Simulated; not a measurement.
Lv5+, configuration [Rn] 5f14 6d10 7s1 (not the ground configuration).

All-electron calculation, Dirac Kohn-Sham, relativistic LDA (MacDonald-Vosko exchange, VWN5 correlation), spin-unpolarised, spherical densities, finite nucleus; Fermi nuclear charge, rms radius 6.12 fm (estimated from 0.836 A^(1/3) + 0.57 fm). Program: a radial shooting solver on a logarithmic mesh with Libxc functionals.

Energy parts (eV):
part                       energy
total                 -1415866.39
kinetic                2095705.49
electron-nucleus      -3988634.34
Hartree                 492076.50
exchange-correlation    -15014.04

Orbitals (lengths in bohr, moments of r in powers of bohr):
orbital	occ.	eigenvalue (eV)	<r^2>
1s1/2	2	-209032.3	0.0001254
2s1/2	2	-43293.93	0.001767
2p1/2	2	-42336.66	0.001114
2p3/2	4	-29302.38	0.002258
3s1/2	2	-11756.43	0.01177
3p1/2	2	-11262.25	0.01017
3p3/2	4	-8084.300	0.01613
3d3/2	4	-7288.835	0.01173
3d5/2	6	-6767.451	0.01322
4s1/2	2	-3463.642	0.05286
4p1/2	2	-3214.178	0.05084
4p3/2	4	-2296.476	0.07455
4d3/2	4	-1904.474	0.07015
4d5/2	6	-1761.311	0.07674
4f5/2	6	-1245.290	0.06474
4f7/2	8	-1202.456	0.06760
5s1/2	2	-975.5159	0.2013
5p1/2	2	-860.5801	0.2067
5p3/2	4	-589.3840	0.2986
5d3/2	4	-420.9857	0.3305
5d5/2	6	-383.3475	0.3616
5f5/2	6	-181.2615	0.4645
5f7/2	8	-172.7162	0.4863
6s1/2	2	-239.4984	0.7981
6p1/2	2	-195.5327	0.8891
6p3/2	4	-133.2247	1.358
6d3/2	4	-80.3238	1.965
6d5/2	6	-74.3679	2.192
7s1/2	1	-68.7722	3.674

The highest occupied level is 7s1/2 at -68.772 eV. Summed over all electrons, <r^2> = 48.10 bohr^2, which gives a Langevin (diamagnetic) susceptibility term of -38.1 x 10^-6 cm^3/mol. The electron density at the nucleus is 4.927e+07 e/bohr^3.

The run behind this took 0.27 s of wall time on one thread (processor not recorded).
